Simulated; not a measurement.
All-electron atom: Po in [Hg] 6p3 7f1 (not the ground configuration).

All-electron calculation, scalar-relativistic Kohn-Sham, SCAN, spin-polarised, spherical densities, finite nucleus; open shells are filled with parallel spins first (spin-orbit coupling, left out, can overturn this in heavy ions); meta-GGA in the generalised Kohn-Sham scheme; Fermi nuclear charge, rms radius 5.5628 fm. Program: a radial shooting solver on a logarithmic mesh with Libxc functionals.

Energy parts (eV):
| part | energy |
|---|---|
| total | -603782.47 |
| kinetic | 686819.54 |
| electron-nucleus | -1509986.55 |
| Hartree | 230382.51 |
| exchange-correlation | -10997.97 |

Orbitals (lengths in bohr, moments of r in powers of bohr; <r^-3> diverges for s and p1/2; r(max) is where P^2 peaks; r(90%) holds 90 % of the orbital's charge):
\begin{tabular}{lrrrrr}
orbital & occ. & eigenvalue (eV) & r(90%) & r(max) & <r^-3> \\ \hline
1s up & 1 & -93326.93 & 0.0285 & 0.009479 & - \\
1s down & 1 & -93326.88 & 0.0285 & 0.009479 & - \\
2s up & 1 & -16881.99 & 0.102 & 0.05521 & - \\
2s down & 1 & -16881.97 & 0.102 & 0.05521 & - \\
2p up & 3 & -14401.72 & 0.0974 & 0.04622 & 32590 \\
2p down & 3 & -14401.67 & 0.0974 & 0.04622 & 32590 \\
3s up & 1 & -4117.090 & 0.247 & 0.1556 & - \\
3s down & 1 & -4117.055 & 0.247 & 0.1556 & - \\
3p up & 3 & -3407.296 & 0.256 & 0.1563 & 7637 \\
3p down & 3 & -3407.254 & 0.256 & 0.1563 & 7637 \\
3d up & 5 & -2702.750 & 0.240 & 0.1277 & 910.0 \\
3d down & 5 & -2702.703 & 0.240 & 0.1277 & 910.0 \\
4s up & 1 & -970.4733 & 0.529 & 0.3496 & - \\
4s down & 1 & -970.4269 & 0.529 & 0.3496 & - \\
4p up & 3 & -736.9413 & 0.571 & 0.3694 & 1902 \\
4p down & 3 & -736.8990 & 0.571 & 0.3694 & 1902 \\
4d up & 5 & -472.0910 & 0.615 & 0.3748 & 202.4 \\
4d down & 5 & -472.0300 & 0.615 & 0.3748 & 202.4 \\
4f up & 7 & -182.5270 & 0.677 & 0.3351 & 42.08 \\
4f down & 7 & -182.4313 & 0.677 & 0.3351 & 42.09 \\
5s up & 1 & -182.4290 & 1.15 & 0.7533 & - \\
5s down & 1 & -182.4214 & 1.15 & 0.7533 & - \\
5p up & 3 & -116.0834 & 1.32 & 0.8399 & 371.8 \\
5p down & 3 & -116.1631 & 1.32 & 0.8410 & 370.7 \\
5d up & 5 & -41.5846 & 1.76 & 0.9929 & 27.44 \\
5d down & 5 & -41.2985 & 1.74 & 0.9928 & 27.88 \\
6s up & 1 & -25.6286 & 2.97 & 1.792 & - \\
6s down & 1 & -23.2927 & 2.87 & 1.764 & - \\
6p up & 3 & -13.4582 & 3.77 & 2.219 & 38.53 \\
7f up & 1 & -0.2714 & 62.6 & 51.50 & 0.0003684 \\
\end{tabular}

The highest occupied level is 7f up at -0.271 eV. Spin moment in Bohr magnetons: 4. The density falls to 0.001 e/bohr^3 at r = 4.31 bohr. The electron density at the nucleus is 3.486e+06 e/bohr^3 (large components only). The spin density at the nucleus is -22.77 e/bohr^3 (1s -0.68, 2s 0.27, 3s 1.41, 4s 2.16, 5s 9.44, 6s -35.37). Summed over all electrons, <r^2> = 2409 bohr^2, which gives a Langevin (diamagnetic) susceptibility term of -1.91e+03 x 10^-6 cm^3/mol.

Empty levels of this run are not shown, since the potential may be unsettled where no density lies.

Cost: the calculation behind this took 0.52 s of wall time on one thread (processor not recorded).
